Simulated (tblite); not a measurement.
Species: C3H8FN2Si (doublet state).
Structure used (GFN2-xTB), in Å, numbered top down from 1:
```
atom  x, y, z in Å
C1    -1.7458   -0.4927    0.4477
C2    -0.7543    0.2039   -0.5037
C3     0.2172   -0.7578   -1.0942
N4     1.5069   -0.5674   -0.6372
Si5    1.6349    0.6935    0.5304
F6     2.7451    1.7809    0.1090
N7     0.0454    1.1983    0.1872
H8    -2.3350   -1.2250   -0.0974
H9    -2.4199    0.2360    0.8942
H10   -1.1961   -0.9953    1.2401
H11   -1.3416    0.7057   -1.2906
H12   -0.0844   -1.7122   -1.4819
H13    2.1917   -1.2572   -0.8889
H14    2.0148    0.3052    1.8782
H15   -0.4834    1.8924    0.6850
```

All values are computed: GFN2-xTB (tblite) harmonic vibrations without scaling, gas phase. Errors from tens to a few hundred cm⁻¹ against measured bands are possible. Modes of hydrogen on silicon can be 10 to 20 % off. One conformer, not necessarily the lowest. Open shells enter through the occupations alone, without spin polarisation, and single modes of such species can be off by tens of per cent.

Harmonic wavenumbers (cm⁻¹): 78.4, 141.8, 145.8, 212.2, 241.9, 312.5, 381.6, 411.5, 422.1, 475.1, 496.5, 577.0, 677.8, 715.6, 777.0, 861.7, 874.1, 926.7, 986.8, 1037.2, 1049.3, 1111.4, 1141.8, 1231.5, 1280.3, 1289.9, 1335.7, 1362.4, 1387.1, 1489.3, 1494.3, 2331.3, 2808.3, 3015.1, 3034.8, 3042.9, 3120.0, 3505.7, 3510.0.

A = 4753, B = 1594, C = 1358 MHz; mass 119.044 u (most abundant isotopes); point group C1, symmetry number 1; spin multiplicity 2.

Q: Zero-point energy?

A: Half the sum of the wavenumbers: 24647 cm⁻¹ = 294.84 kJ/mol.

Q: Entropy at 500 K, 1 bar (ideal gas, RRHO, classical rotation)?

A: Translation 179.21, rotation 122.92, vibration 158.92, spin (R ln 2) 5.76: S = 466.8 J/(mol K).

Q: And Cp and H(500 K) − H(0)?

A: Cp = 199.84 J/(mol K), of which vibrations give 166.58 (their classical limit is 39 R = 324.3); H(500 K) − H(0) = 59.84 kJ/mol without the zero-point energy, 43.21 from vibrations.

Q: How do the functions run with temperature in this model?

A: 
| T (K) | S (J/(mol K)) | Cp (J/(mol K)) | H − H(0) (kJ/mol) | G − H(0) (kJ/mol) | ln q(vib) |
| --- | --- | --- | --- | --- | --- |
| 100 | 273.4 | 65.3 | 4.59 | -22.75 | 0.76 |
| 200 | 330.8 | 104.4 | 13.10 | -53.06 | 2.54 |
| 300 | 380.1 | 140.8 | 25.38 | -88.65 | 4.55 |
| 800 | 573.5 | 252.9 | 128.53 | -330.24 | 14.74 |
| 1000 | 632.5 | 275.5 | 181.49 | -450.97 | 18.44 |

q(vib) and H(0) count from the zero-point level.

Q: Blend soft modes into free rotors: weight 1/[1 + (100 cm⁻¹/ν̃)⁴] for the oscillator and the rest for a rotor with moment μB/(μ + B), μ = h/(8π²ν), B = 10⁻⁴⁴ kg m². What vibrational entropy results?

A: 153.58 J/(mol K) in place of 158.92, which changes −T·S at 500 K by +2.67 kJ/mol.

Hindered rotation and anharmonicity are outside this model. Other conformers, if any are populated, would add a mixing term that is left out. The structure is chiral; the term R ln 2 for an equal mix with its mirror image is left out.

Timing: the GFN2-xTB harmonic vibrations run behind this (15 atoms in its input) took 0.46 s (wall time) on one thread of Arm Neoverse V1, with a peak memory of 0.18 GiB. The host was shared, so the time is rough.
